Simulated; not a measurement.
Reactions of C2H6OZn, SMILES `CO[CH2][ZnH]`.

Gas-phase electronic energies from the program, PBE0-D4/def2-TZVP geometries. CBS: MP2 limit from def2 TZ/QZ plus the TZ coupled-cluster correction, frozen cores. This one scheme is used for every species, atoms too. Functionals use def2-TZVPP. No spin–orbit coupling; open shells (•) take unrestricted orbitals. Spin–orbit coupling would lower the free atoms: a little for C, O. Bonds to Zn are less sure, by a few kJ/mol each and by 10 to 20 or more in all where they break to atoms, as the def2 sets lack core-valence functions. Scalar relativity is left out up to krypton. One conformer a species, not always the lowest.

| reaction | HF/CBS(def2) (kcal/mol) | B2PLYP (kcal/mol) | CCSD(T)/CBS(def2) (kcal/mol) |
| --- | --- | --- | --- |
| `CO[CH2][ZnH]` + `NCF` → `FC[NH][ZnH]` + dimethyl ether | -14.8 | -13.2 | -13.0 |
| `CO[CH2][ZnH]` + `CCC(=O)S` → `CC[C](=O)[ZnH]` + `COCS` | 6.1 | 8.1 | 7.3 |
| `CO[CH2][ZnH]` + `B[SiH2]C` → `C[SiH2][BH][ZnH]` + dimethyl ether | -5.1 | -4.5 | -5.0 |
| `CO[CH2][ZnH]` + silanol → `[SiH3][O][ZnH]` + dimethyl ether | -32.5 | -27.1 | -26.7 |
| `CO[CH2][ZnH]` + `O[SiH2]N[SiH2]Cl` → `CO[SiH2]N[SiH2]Cl` + `O[CH2][ZnH]` | 6.8 | 6.5 | 6.2 |
| `CO[CH2][ZnH]` → 2 C• + 6 H• + O• + Zn (atom) | 560.9 | 773.3 | 782.0 |
| `CO[CH2][ZnH]` + NH₃ → `[NH2][ZnH]` + dimethyl ether | -15.1 | -13.1 | -12.5 |
| `CO[CH2][ZnH]` → `[CH2]` (triplet) + `C[O][ZnH]` | 40.3 | 74.8 | 76.8 |
| `CO[CH2][ZnH]` → `C[O][Zn][CH3]` | -33.2 | -34.2 | -34.8 |
| `CO[CH2][ZnH]` + `BOC[SiH3]` → `[SiH3]C[O][ZnH]` + `BCOC` | 15.5 | 17.5 | 16.6 |

Largest T1 diagnostic: 0.017, for Zn (atom).

Wall times of runs on species here (3 to 14 atoms): PBE0-D4/def2-TZVPP single point (22 runs), 0.46 to 9 s each on 2 to 4 threads, plus one NVIDIA H100 GPU for 2 of the runs; PBE0-D4/def2-TZVP vibrational analysis (14 runs), 1.9 s to 2.8 min each on 2 to 4 threads, plus one NVIDIA H100 GPU for one of the runs. They ran on various AMD EPYC, Arm Neoverse and Intel Xeon processors (where recorded). Some hosts and some GPUs were shared with other jobs. The program was a development build.
